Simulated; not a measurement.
A set of 12 reactions (ligand exchange), with CCSD(T)/CBS values in kJ/mol:

```json
{"reaction": "`CN(C)[SiH]([SiH3])Cl` + `C=N` → `C=N[SiH]([SiH3])Cl` + `CNC`", "ΔE": "16.6"}
{"reaction": "`BOC[SiH2]Br` + `O=C[SeH]` → `B[Se]C=O` + `OC[SiH2]Br`", "ΔE": "52.2"}
{"reaction": "`[CH3][GeH2][C]#CF` + CH₃SH → `C[S][GeH2][CH3]` + `C#CF`", "ΔE": "-21.9"}
{"reaction": "`[CH3][AlH][O]BN` + `O[SiH3]` → `[CH3][AlH][O][SiH3]` + `NBO`", "ΔE": "-22.3"}
{"reaction": "`[NH2][Y]([NH2])[F]` + H–F → `[NH2][Y]([F])[F]` + NH₃", "ΔE": "-132.0"}
{"reaction": "`[F][AlH][SiH2]Cl` + H₂Se → `[F][AlH][SeH]` + `[SiH3]Cl`", "ΔE": "-126.1"}
{"reaction": "`[SiH3][SnH2][CH2]Cl` + H–F → `[F][SnH2][CH2]Cl` + SiH₄", "ΔE": "-27.3"}
{"reaction": "`[SiH3][SiH2][SiH2][SiH2][GeH2][SiH3]` + `C[S][Sn][OH]` → `C[S][Sn][O][SiH3]` + `[SiH3][SiH2][SiH2][SiH2][GeH3]`", "ΔE": "-82.3"}
{"reaction": "`[NH]=[W](=[NH])([F])[Cl]` + NH₃ → `[NH]=[W](=[NH])([NH2])[F]` + HCl", "ΔE": "52.6"}
{"reaction": "`CO[SiH](F)S[SiH2]Cl` + CH₃SH → `CO[SiH](F)SC` + `S[SiH2]Cl`", "ΔE": "5.3"}
{"reaction": "`C[SiH](C)[GeH3]` + `CO[SiH2]S` → `CO[SiH2][S][GeH3]` + `C[SiH2]C`", "ΔE": "-36.7"}
{"reaction": "`C[NH][AlH][NH2]` + H–F → `C[NH][AlH][F]` + NH₃", "ΔE": "-101.0"}
```

Isolated molecules relaxed with PBE0-D4/def2-TZVP; ΔE leaves out vibrations. CCSD(T)/CBS is the MP2 limit (def2-TZVPP, def2-QZVPP) plus CCSD(T) − MP2 in def2-TZVPP, frozen cores. This one scheme is used for every species. Functionals use def2-TZVPP. B3LYP here is the variant with VWN-RPA as its local correlation; programs differ in this. Elements past krypton have def2 core potentials. For Br, Ge, Se, Sn, W, Y outer-core shells are correlated without core-valence functions, which leaves a few kJ/mol of doubt a bond. Scalar relativity is left out up to krypton. Each species was taken in one conformer, which may not be the lowest.

Give the mean, mean absolute and largest difference (level minus CCSD(T)/CBS, kJ/mol) for: r2SCAN-D4, PBE0-D4, B3LYP-D4, ωB97X-V, ωB97M-V, PBE, PBE0, MP2/def2-TZVPP, SCS-MP2/def2-TZVPP, CCSD(T)/def2-TZVPP, HF/def2-QZVPP, MP2/def2-QZVPP, HF/CBS(def2), CCSD/CBS(def2). (Best estimate.)

The calculation gave: 
| level | mean | mean absolute | largest |
| --- | --- | --- | --- |
| r2SCAN-D4 | -1.3 | 3.6 | -8.8 |
| PBE0-D4 | 2.4 | 4.1 | 13.9 |
| B3LYP-D4 | -1.0 | 3.9 | 10.9 |
| ωB97X-V | -1.6 | 4.1 | -13.2 |
| ωB97M-V | -1.4 | 2.6 | -8.7 |
| PBE | 1.5 | 6.1 | 16.6 |
| PBE0 | 0.9 | 3.9 | 9.6 |
| MP2/def2-TZVPP | 0.3 | 4.0 | 10.3 |
| SCS-MP2/def2-TZVPP | -1.4 | 5.2 | -12.7 |
| CCSD(T)/def2-TZVPP | 0.9 | 2.1 | 6.2 |
| HF/def2-QZVPP | -9.0 | 13.7 | -37.8 |
| MP2/def2-QZVPP | -0.5 | 3.5 | 11.9 |
| HF/CBS(def2) | -9.1 | 13.9 | -38.2 |
| CCSD/CBS(def2) | -0.9 | 1.5 | -4.0 |

The largest T1 diagnostic in the set is 0.020, for `[NH]=[W](=[NH])([NH2])[F]` (customary mark 0.02).

CCSD(T)/CBS is a level of theory with its own doubt, and the functionals carry their triple-zeta basis error, so these figures describe this set and don't rank the functionals.

Wall times of runs on species here (2 to 20 atoms): PBE0-D4/def2-TZVPP single point (43 runs), 0.15 to 10 s each on 2 to 8 threads, plus one NVIDIA H100 GPU for 7 of the runs; r2SCAN-D4/def2-TZVPP single point (43 runs), 0.5 to 10 s each on 2 to 8 threads, plus one NVIDIA H100 GPU for 7 of the runs; wB97X-V/def2-TZVPP single point (43 runs), 0.4 to 16 s each on 2 to 8 threads, plus one NVIDIA H100 GPU for 7 of the runs; CCSD(T)/def2-QZVPP single point (11 runs), 0.75 to 24 s each on 2 to 4 threads, plus one NVIDIA H100 GPU for 3 of the runs; PBE0-D4/def2-TZVP relaxation (43 runs), 0.65 s to 3.1 min each on 2 to 8 threads, plus one NVIDIA H100 GPU for 8 of the runs; PBE0-D4/def2-TZVP vibrational analysis (32 runs), 1.2 s to 9.1 min each on 2 to 8 threads, plus one NVIDIA H100 GPU for one of the runs. They ran on various AMD EPYC, Arm Neoverse and Intel Xeon processors (where recorded). Some hosts and some GPUs were shared, so the times are rough. The program was a development build.
